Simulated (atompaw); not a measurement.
**radium (Ra): PAW (atompaw) pseudisation with PBE, scalar-relativistic reference atom.**

- Element: Ra (Z = 88)
- Generator: atompaw 4.2.0.5
- Type: PAW
- Functional: PBE
- Relativity: scalar-relativistic
- Frozen core: [Xe] 4f14 5d10
- Valence charge: 10
- Reference configuration: 6s2 6p6 6d0 7s2 7p0
- Partial waves: 6s (bound): rc 2.95 bohr; 7s (bound): rc 3.00 bohr; 6p (bound): rc 2.95 bohr; 7p (bound, empty): rc 3.00 bohr; 6d (bound, empty): rc 3.00 bohr; 6d channel at 0.45 Ry: rc 3.00 bohr
- Local potential: bessel scheme, radius 2.55 bohr
- Core correction: smooth core density matched at 2.10 bohr
- Augmentation charge: besselshape compensation charge, radius 2.90 bohr; PAW radius 3.00 bohr; waves and projectors: custom rrkj vanderbiltortho

All-electron outer shells of the reference configuration (PBE, scalar-relativistic, ld1.x):

```
shell  level (eV)  outermost node (bohr)  outermost maximum (bohr)
   5p     -159.62                   0.43                      0.77
   5d      -69.20                   0.46                      0.88
   6s      -34.97                   0.86                      1.53
   6p      -16.58                   0.98                      1.84
   7s       -3.28                   2.00                      4.10
   6d       -1.31                   1.22                      3.03
   7p       -1.01                   2.56                      5.74
```

Question: Is a potential produced?

Answer: No. atompaw 4.2.0.5 stopped with "atompaw: The overlap operator has at least one negative eigenvalue!": the overlap operator built from these waves and projectors is not positive definite.

Run time: the atompaw run behind this lasted 13 s of wall time on one thread (processor not recorded).
